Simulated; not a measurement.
# Abstraction of H: BH(SH)2 + CH6FSi2 → B(SH)2 + CH7FSi2

Species: BH(SH)2, singlet; CH6FSi2 `F[SiH2]C[SiH2]`, doublet; B(SH)2, doublet; CH7FSi2 `F[SiH2]C[SiH3]`, singlet. A radical takes H: the energy is the difference in strength between the B–H bond broken and the Si–H bond made.

Shapes, held fixed at every level: PBE0-D4/def2-TZVP. Flexible molecules stand in one conformer, not always the lowest. Programs: an electronic-structure code. Electronic energies: no zero-point or thermal term.

(1) Estimate ΔE of this reaction.

## Answers

(1) The highest level, CCSD(T)/CBS estimate, gives ΔE = +50.6 kJ/mol; the levels span +44.5 to +52.6. The column of differences is taken from that level and isn't an error. No measured value is set beside it here. Open shells run unrestricted unless RO is named. The CBS estimate extrapolates MP2 from def2-TZVPP and def2-QZVPP and adds CCSD(T) − MP2 in the triple-zeta set, cores frozen. Core time is wall time times threads, on shared x86 and Arm servers, and rough.

```csv
level,kind,ΔE (kJ/mol),less CCSD(T)/CBS estimate,core time (sum over the molecules)
PBE-D4/def2-TZVPP,GGA,+50.9,+0.3,40 s
r2SCAN-D4/def2-TZVPP,meta-GGA,+44.5,-6.1,59 s
B3LYP-D4/def2-TZVPP,global hybrid,+50.1,-0.5,46 s
PBE0-D4/def2-TZVPP,global hybrid,+51.5,+0.9,34 s
wB97M-V/def2-TZVPP,range-separated hybrid,+52.6,+2.0,2.1 min
B2PLYP/def2-TZVPP,double hybrid,+51.2,+0.6,55 s
CCSD/def2-TZVPP,coupled cluster or CI,+51.6,+1.0,–
CCSD(T)/CBS estimate,coupled cluster or CI,+50.6,0.0,69 min
```

Time and hardware: 31 of the runs behind this (inputs of 5 to 11 atoms) took 1.8 s to 14 min of wall time each (median 4.1 s), on 2 to 4 threads of AMD EPYC 7R13 or Arm Neoverse V2 (where recorded), plus one NVIDIA H100 GPU for one of the runs. Some hosts and some GPUs were shared, and the program was a development build.
